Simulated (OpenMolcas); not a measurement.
## Pa3+ in a point-charge field

Pa3+ among 6 point charges of -0.5 e arranged as a tetragonal octahedron (D4h), 2.48 Å from the ion, with the axial distance 2.133 Å.

| Item | Value |
| --- | --- |
| Program | OpenMolcas 26.06 |
| Method | CASSCF |
| Basis | ANO-RCC-VDZP [8s7p5d3f1g] |
| Scalar Hamiltonian | DKH2, point nucleus |
| Active space | 2 electrons in 7 orbitals (5f) |
| State averaging | 2S+1 = 3 even, 21 roots; 2S+1 = 1 even, 28 roots kept (CI in the orbitals of an earlier block) |
| Spin-orbit coupling | state interaction with AMFI integrals over the reference wave functions |

The lowest spin-free states (labels of D4, the rotations of D4h), above the lowest:

```tsv
State	Degeneracy	E (cm-1)	Free-ion L (%)
3E	2	0.0	H (100)
3A2	1	712.1	H (98)
3E	2	1011	H (97)
3A1	1	1084	H (100)
3A2	1	1105	H (95)
3B2	1	1334	H (99)
3E	2	1555	H (97)
3B1	1	1635	H (99)
3A2	1	4927	F (93)
3E	2	5016	F (95)
1A1	1	5278	G (100)
3E	2	5282	F (98)
1A2	1	5298	G (100)
3B2	1	5343	F (99)
1A1	1	5666	G (98)
3B1	1	5671	F (99)
1E	2	5745	G (99)
1B1	1	5811	G (100)
1B2	1	6250	G (100)
1E	2	6371	G (100)
```

The lowest levels with spin-orbit coupling:

```json
{"E (cm-1)": "0.0", "Degeneracy": "1", "Label": "A1", "2S+1": "3", "J": "4.00", "|mJ| (%)": "4 (97)", "g": ""}
{"E (cm-1)": "32.8", "Degeneracy": "1", "Label": "A2", "2S+1": "3", "J": "4.00", "|mJ| (%)": "4 (100)", "g": ""}
{"E (cm-1)": "767.8", "Degeneracy": "1", "Label": "A1", "2S+1": "3", "J": "3.96", "|mJ| (%)": "0 (97)", "g": ""}
{"E (cm-1)": "864.3", "Degeneracy": "2", "Label": "E", "2S+1": "3", "J": "3.99", "|mJ| (%)": "1 (70)", "g": "0.00 0.00 0.23"}
{"E (cm-1)": "1095", "Degeneracy": "1", "Label": "B1", "2S+1": "3", "J": "4.00", "|mJ| (%)": "2 (100)", "g": ""}
{"E (cm-1)": "1131", "Degeneracy": "2", "Label": "E", "2S+1": "3", "J": "3.98", "|mJ| (%)": "3 (69)", "g": "0.00 0.00 2.80"}
{"E (cm-1)": "1389", "Degeneracy": "1", "Label": "B2", "2S+1": "3", "J": "3.99", "|mJ| (%)": "2 (100)", "g": ""}
{"E (cm-1)": "4917", "Degeneracy": "2", "Label": "E", "2S+1": "3", "J": "4.97", "|mJ| (%)": "5 (98)", "g": "0.00 0.00 10.09"}
{"E (cm-1)": "5646", "Degeneracy": "1", "Label": "A1", "2S+1": "3", "J": "4.54", "|mJ| (%)": "4 (79)", "g": ""}
{"E (cm-1)": "5698", "Degeneracy": "1", "Label": "A2", "2S+1": "3", "J": "4.98", "|mJ| (%)": "0 (51)", "g": ""}
{"E (cm-1)": "5778", "Degeneracy": "1", "Label": "B2", "2S+1": "3", "J": "4.43", "|mJ| (%)": "2 (100)", "g": ""}
{"E (cm-1)": "5808", "Degeneracy": "2", "Label": "E", "2S+1": "3", "J": "4.74", "|mJ| (%)": "1 (90)", "g": "0.00 0.00 1.29"}
{"E (cm-1)": "5821", "Degeneracy": "1", "Label": "B1", "2S+1": "3", "J": "4.00", "|mJ| (%)": "2 (100)", "g": ""}
{"E (cm-1)": "5896", "Degeneracy": "1", "Label": "A2", "2S+1": "3", "J": "4.94", "|mJ| (%)": "4 (50)", "g": ""}
{"E (cm-1)": "6179", "Degeneracy": "2", "Label": "E", "2S+1": "3", "J": "4.96", "|mJ| (%)": "3 (87)", "g": "0.00 0.00 5.17"}
{"E (cm-1)": "6403", "Degeneracy": "1", "Label": "A1", "2S+1": "3", "J": "2.87", "|mJ| (%)": "0 (80)", "g": ""}
{"E (cm-1)": "6418", "Degeneracy": "2", "Label": "E", "2S+1": "3", "J": "2.56", "|mJ| (%)": "1 (95)", "g": "0.00 0.00 1.44"}
{"E (cm-1)": "6640", "Degeneracy": "1", "Label": "B2", "2S+1": "3", "J": "3.00", "|mJ| (%)": "2 (100)", "g": ""}
{"E (cm-1)": "6736", "Degeneracy": "1", "Label": "B1", "2S+1": "3", "J": "3.49", "|mJ| (%)": "2 (100)", "g": ""}
{"E (cm-1)": "9126", "Degeneracy": "1", "Label": "A1", "2S+1": "3 (59 %)", "J": "4.36", "|mJ| (%)": "0 (70)", "g": ""}
```

Powder χT (cm3 K/mol): 0.107 at 2 K, 0.527 at 10 K, 1.2 at 50 K, 1.29 at 100 K, 1.37 at 200 K, 1.43 at 300 K. The effective moment at 300 K is 2.828 √(χT) = 3.38 μB.

Hund's rules give f2 the level 3H4 with g = 0.800, so an isolated free-ion multiplet has χT = g² J(J+1) / 8 = 1.600 cm3 K/mol. The computed 1.432 at 300 K differs by -11 %, through the field's splitting, the mixing of terms and any other multiplet in reach.

Stevens parameters of the J = 4 multiplet, which is 1389 cm-1 wide (cm-1, z along the main axis): B20 = -1.829e+01, B40 = -3.348e-01, B44 = -8.120e-01, B60 = 2.452e-03, B64 = -2.307e-03.

Point charges carry no covalency, so the field is a model and not that of real ligands. No measured value stands beside these numbers.

With an even number of electrons the g values are those of a degenerate or nearly degenerate non-Kramers pair.

The OpenMolcas run behind this needed 12 s of wall time on one thread (processor not recorded). Launch command: `OMP_NUM_THREADS=1 MOLCAS_MEM=2252 MOLCAS_PROJECT=a pymolcas a.inp > a.log`.
